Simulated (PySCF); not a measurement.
## ThC: from constants to spectrum

revPBE constants of ThC, triplet, about 0.3 electrons in the 5f shell (Mulliken) (Th ANO-RCC-VDZP, C ANO-RCC-VDZP; spin-free X2C with a Gaussian nucleus (PySCF 2.14); masses 232.0380 and 12.0000 u):

- ωe: 821.8 cm⁻¹
- ωexe: 2.7 cm⁻¹
- Be: 0.3697 cm⁻¹
- αe: 0.00176 cm⁻¹
- De to Th (6d2 7s2) + C: 5.34 eV

Q: What force constant and bond length do these constants imply?

A: Reduced mass μred = 11.410 u; k = 5.8918×10⁻⁷·μred·ωe² (u, cm⁻¹, mdyn/Å) = 4.54 mdyn/Å; Re = √(16.8576/(μred·Be)) (u, cm⁻¹, Å) = 1.999 Å.

Q: Estimate the centrifugal constant D from the Kratzer relation and find the Dunham coefficient a1.

A: D = 4Be³/ωe² = 2.99e-07 cm⁻¹; a1 = −1 − αeωe/(6Be²) = -2.76.

Spin–orbit coupling is left out, which matters for elements this heavy, above all for dissociation energies. The state is the lowest single determinant that the PBE0 search found; with open d or f shells the true ground state can be another one.
